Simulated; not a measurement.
Reactions of CH8AlBGe (`[CH3][GeH2][BH][AlH2]`).

Gas-phase electronic energies from the program, PBE0-D4/def2-TZVP geometries. CCSD(T)/CBS adds triple-zeta CCSD(T) − MP2 to the extrapolated MP2 energy (def2 sets, frozen cores). This one scheme is used for every species. Functionals use def2-TZVPP. Elements past krypton have def2 core potentials. For Ge, I, In outer-core shells are correlated without core-valence functions, which leaves a few kJ/mol of doubt a bond. Scalar relativity is left out up to krypton. Each species was taken in one conformer, which may not be the lowest.

```json
{"reaction": "`[CH3][GeH2][BH][AlH2]` + `S[CH2][GeH3]` → `[AlH2][CH](S)[GeH3]` + `[BH2][GeH2][CH3]`", "PBE-D4 (kJ/mol)": "-15", "r2SCAN-D4 (kJ/mol)": "-21", "PBE0-D4 (kJ/mol)": "-18", "ωB97X-V (kJ/mol)": "-23"}
{"reaction": "`[CH3][GeH2][BH][AlH2]` + `[F][InH][I]` → `[AlH2][BH][GeH3]` + `[CH3][In]([F])[I]`", "PBE-D4 (kJ/mol)": "-9", "r2SCAN-D4 (kJ/mol)": "-8", "PBE0-D4 (kJ/mol)": "-7", "ωB97X-V (kJ/mol)": "-6"}
{"reaction": "`[CH3][GeH2][BH][AlH2]` + `OC1=CC1` → `[CH3][GeH2][C]1=CC1` + `O[BH][AlH2]`", "PBE-D4 (kJ/mol)": "-183", "r2SCAN-D4 (kJ/mol)": "-191", "PBE0-D4 (kJ/mol)": "-189", "ωB97X-V (kJ/mol)": "-199"}
{"reaction": "`[CH3][GeH2][BH][AlH2]` + `[GeH3][I]` → `[CH3][GeH2][I]` + `[AlH2][BH][GeH3]`", "PBE-D4 (kJ/mol)": "-11", "r2SCAN-D4 (kJ/mol)": "-11", "PBE0-D4 (kJ/mol)": "-11", "ωB97X-V (kJ/mol)": "-11"}
{"reaction": "`[CH3][GeH2][BH][AlH2]` + `C[SiH2]N` → `C[SiH2][NH][AlH2]` + `[BH2][GeH2][CH3]`", "PBE-D4 (kJ/mol)": "-109", "r2SCAN-D4 (kJ/mol)": "-122", "PBE0-D4 (kJ/mol)": "-113", "ωB97X-V (kJ/mol)": "-124"}
{"reaction": "`[CH3][GeH2][BH][AlH2]` + `CNCO` → `OC[BH][AlH2]` + `C[NH][GeH2][CH3]`", "PBE-D4 (kJ/mol)": "-26", "r2SCAN-D4 (kJ/mol)": "-29", "PBE0-D4 (kJ/mol)": "-26", "ωB97X-V (kJ/mol)": "-32"}
{"reaction": "`[CH3][GeH2][BH][AlH2]` + `C[BH][GeH3]` → `[AlH2][BH][GeH3]` + `C[BH][GeH2][CH3]`", "PBE-D4 (kJ/mol)": "3", "r2SCAN-D4 (kJ/mol)": "3", "PBE0-D4 (kJ/mol)": "2", "ωB97X-V (kJ/mol)": "2"}
{"reaction": "`[CH3][GeH2][BH][AlH2]` + `[OH][AlH][Cl]` → `C[O][AlH][Cl]` + `[AlH2][BH][GeH3]`", "PBE-D4 (kJ/mol)": "82", "r2SCAN-D4 (kJ/mol)": "83", "PBE0-D4 (kJ/mol)": "83", "ωB97X-V (kJ/mol)": "79"}
{"reaction": "`[CH3][GeH2][BH][AlH2]` + `O=CO` → `[CH3][GeH2][O]C=O` + `[BH2][AlH2]`", "PBE-D4 (kJ/mol)": "-27", "r2SCAN-D4 (kJ/mol)": "-38", "PBE0-D4 (kJ/mol)": "-31", "ωB97X-V (kJ/mol)": "-47"}
{"reaction": "`[CH3][GeH2][BH][AlH2]` + `BCO[SiH3]` → `[AlH2][BH]O[SiH3]` + `B[CH2][GeH2][CH3]`", "PBE-D4 (kJ/mol)": "-227", "r2SCAN-D4 (kJ/mol)": "-232", "PBE0-D4 (kJ/mol)": "-230", "ωB97X-V (kJ/mol)": "-228"}
```

Task: Give the CCSD(T)/CBS values in the same order. (Estimate.)

Result: The calculation gave: -26, -10, -206, -12, -126, -31, 2, 89, -40, -237 kJ/mol.

Largest T1 diagnostic: 0.016, for `O=CO`.

Wall-clock times of runs on species here (4 to 13 atoms): PBE-D4/def2-TZVPP single point (27 runs), 0.7 to 3.6 s each on 2 to 4 threads, plus one NVIDIA H100 GPU for one of the runs; r2SCAN-D4/def2-TZVPP single point (27 runs), 1.1 to 7.5 s each on 2 to 4 threads, plus one NVIDIA H100 GPU for one of the runs; PBE0-D4/def2-TZVP relaxation (27 runs), 3.6 s to 1.8 min each on 2 to 4 threads, plus one NVIDIA H100 GPU for one of the runs; PBE0-D4/def2-TZVP vibrational analysis (21 runs), 13 s to 3.5 min each on 2 to 4 threads. They ran on various AMD EPYC, Arm Neoverse and Intel Xeon processors (where recorded). Some hosts and some GPUs were shared with other jobs. The program was a development build.
